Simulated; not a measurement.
```yaml
crystal:
  periodic: [false, false, false]
  atoms:
    - {symbol: Rb, position_ang: [2.077976, 0.568633, -0.923446]}
    - {symbol: Rb, position_ang: [-1.322287, 3.075713, 3.987715]}
    - {symbol: Rb, position_ang: [-0.381887, -2.906862, -2.976991]}
    - {symbol: Rb, position_ang: [-1.392112, -0.384456, 0.831173]}
    - {symbol: Br, position_ang: [-0.883055, 0.238872, -2.525589]}
    - {symbol: Br, position_ang: [0.811769, 1.980746, 1.741532]}
    - {symbol: Br, position_ang: [1.089596, -2.572636, -0.134384]}
basis:
  gaussian: {orbitals: def2-TZVP, initial_orbitals: start.molden}
magnetization: {spin_polarized: true, initial_magnetization: 1}
hamiltonian: {xc: {name: wB97X-V}}
scf: {omitted_lower_state_checks: [starts]}
output: {orbitals: {seedname: orbitals}}
```

The file start.molden holds the orbitals of an earlier run on this structure, at another level or in another basis.

```sh
$ dft run in.yaml --threads 4 --pin off --events-out ev --progress --plain --max-ram 4787MiB
```

(1) Does this run fit into the memory that it is given?

## Answers

(1) No. It has 276 basis functions, and the program plans for 8 GiB where 5 GiB are given.

Timing: the wB97X-V/def2-TZVP single point behind this (7 atoms in its input) lasted 3.8 s of wall time on 4 threads of Arm Neoverse V2. The host was shared, so the time is rough. The program was a development build.
